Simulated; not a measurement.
Species: Os@Si12, charge 0, multiplicity 1, gas phase. Level: PBE-D3(BJ)/def2-TZVP // r2SCAN-D4/def2-SVP. The multiplicity was assumed; other spin states weren't computed. def2 core potentials replace the inner electrons of Os. The geometry has D6h symmetry (within 0.05 Å) and had no frequency check at the DFT level, so a distortion to lower symmetry isn't ruled out. 1 Ha = 27.2114 eV.

```json
[
 {"state (all at the geometry of the parent)": "parent, N electrons", "total energy (Ha)": "-3563.32309"},
 {"state (all at the geometry of the parent)": "N − 1 electrons", "total energy (Ha)": "-3563.07734"},
 {"state (all at the geometry of the parent)": "N + 1 electrons", "total energy (Ha)": "-3563.39947"}
]
```

Task: Work out the vertical ionisation energy, the vertical electron affinity, and from them the chemical potential μ = −(IE + EA)/2, the hardness η = IE − EA and the electrophilicity μ²/(2η).

Result: IE = E(N − 1) − E(N) = 0.24575 Ha = 6.69 eV. EA = E(N) − E(N + 1) = 0.07638 Ha = 2.08 eV. Both are measured against an electron at rest far away. Fundamental gap IE − EA = 4.61 eV. The basis has no diffuse functions, which puts the anion too high, so the affinity is too small and the gap too large. μ = −(6.69 + 2.08)/2 = -4.38 eV. η = 4.61 eV. μ²/(2η) = 2.08 eV.
